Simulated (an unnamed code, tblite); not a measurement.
Removing and adding an electron: MoCpCl2(py) (C10H10Cl2MoN). Charge 0, multiplicity 4. Geometry: r2SCAN-D4/def2-SVP. The unnamed code, gas phase; energy differences of separate SCF runs; the oxidised species is a triplet (the quintet lies 1.97 eV higher at PBE0-D4/def2-TZVP); the reduced species is a triplet (the quintet lies 0.65 eV higher at PBE0-D4/def2-TZVP).

```xyz
24

Mo    0.785   -0.545   -1.034
C     2.027   -0.211    0.914
C     2.835    0.199   -0.185
C     3.086   -0.955   -0.997
C     2.438   -2.068   -0.388
C     1.785   -1.618    0.799
H     1.655    0.438    1.709
H     3.180    1.213   -0.391
H     3.651   -0.970   -1.930
H     2.409   -3.083   -0.785
H     1.209   -2.236    1.489
Cl   -0.554   -2.243   -2.031
Cl    0.719    1.033   -2.819
N    -1.030    0.353   -0.211
C    -1.195    1.694   -0.193
C    -2.276    2.297    0.445
C    -3.225    1.494    1.083
C    -3.062    0.107    1.045
C    -1.958   -0.427    0.386
H    -0.440    2.271   -0.735
H    -2.368    3.386    0.429
H    -4.083    1.942    1.592
H    -3.786   -0.565    1.513
H    -1.801   -1.506    0.295
```

In the def2 sets Mo takes a core potential; there is no spin–orbit coupling. The xTB rows come from tblite. HSE06 is defined as in plane-wave codes, on full-range PBE exchange. Correlated methods freeze 21 core orbitals; core or outer-core shells of Mo are correlated, in sets that lack core-valence functions. Single mean-field runs in def2-TZVP are fitted with def2-universal-jkfit.

| level | −HOMO (eV) | vertical IE (eV) | −LUMO (eV) | vertical EA (eV) | HOMO–LUMO gap (eV) | IE − EA (eV) | remarks |
| --- | --- | --- | --- | --- | --- | --- | --- |
| PBE-D4/def2-TZVP | 3.94 | 6.39 | 3.26 | 1.26 | 0.68 | 5.14 | HOMO above zero (-1 triplet), spin-contaminated (⟨S²⟩ 2.14) (-1 triplet) |
| r2SCAN-D4/def2-TZVP | 4.27 | 6.57 | 3.04 | – | 1.22 | – | – |
| CAM-B3LYP-D4/def2-TZVP | 6.60 | 6.86 | 1.31 | – | 5.29 | – | – |
| B2PLYP/def2-TZVP | – | 6.48 | – | – | – | – | – |

(1) Estimate the rows for GFN1-xTB, GFN2-xTB, PBE0-D4/def2-TZVP, HSE06-D4/def2-TZVP.

Results:

(1) 
```
             level  −HOMO (eV)  vertical IE (eV)  −LUMO (eV)  vertical EA (eV)  HOMO–LUMO gap (eV)  IE − EA (eV)
          GFN1-xTB           –             11.61           –              7.72                   –          3.89
          GFN2-xTB           –             10.58           –              6.78                   –          3.80
 PBE0-D4/def2-TZVP        5.29              6.74        2.34                 –                2.95             –
HSE06-D4/def2-TZVP        4.89              6.72        2.71                 –                2.18             –
```

Relaxing the oxidised species (r2SCAN-D4/def2-SVP) changes its energy by -0.38 eV at PBE-D4/def2-TZVP, so the adiabatic ionisation energy to this nearest minimum is 6.01 eV. At PBE0-D4/def2-TZVP it is 6.29 eV.  Relaxing the reduced species (r2SCAN-D4/def2-SVP) changes its energy by -0.20 eV at PBE-D4/def2-TZVP, so the adiabatic electron affinity to this nearest minimum is 1.46 eV. The highest occupied level of the relaxed charge -1 triplet lies above zero (up to 0.45 eV). By energy differences its removal costs 1.46 eV (each at its own geometry, to the charge 0 quartet, at PBE-D4/def2-TZVP); self-interaction error and the lack of diffuse functions both raise the level.  Run but left out: r2SCAN-D4/def2-TZVP, PBE0-D4/def2-TZVP, HSE06-D4/def2-TZVP, CAM-B3LYP-D4/def2-TZVP, B2PLYP/def2-TZVP (charge -1 triplet: ⟨S²⟩ 2.33 to 2.73, where a pure state has 2.00).   A HOMO above zero means that the electron is unbound at that level or that self-interaction error raises the level; the energy of removing that electron tells which. HOMO and LUMO are the levels of the spin that leaves or enters (xTB has no such levels and no spin-polarisation term). Other spin states of the ions may lie lower, which would lower the ionisation energy or raise the affinity. Raw xTB energy differences between charge states are shifted by several eV; the methods need an empirical correction for them. Sets without diffuse functions give affinities that are too small.

Run times (inputs of 24 atoms), on AMD EPYC 7R13: PBE-D4/def2-TZVP single point in the unnamed code (5 runs), 12 to 15 s each on one NVIDIA H100 GPU, with 2 threads; r2SCAN-D4/def2-TZVP single point in the unnamed code (2 runs), 13 to 15 s each on one NVIDIA H100 GPU, with 2 threads; CAM-B3LYP-D4/def2-TZVP single point in the unnamed code (2 runs), 13 to 18 s each on one NVIDIA H100 GPU, with 2 threads; PBE0-D4/def2-TZVP single point in the unnamed code (2 runs), 15 to 17 s each on one NVIDIA H100 GPU, with 2 threads. The hosts and some GPUs were shared with other jobs. The unnamed code was a development build.
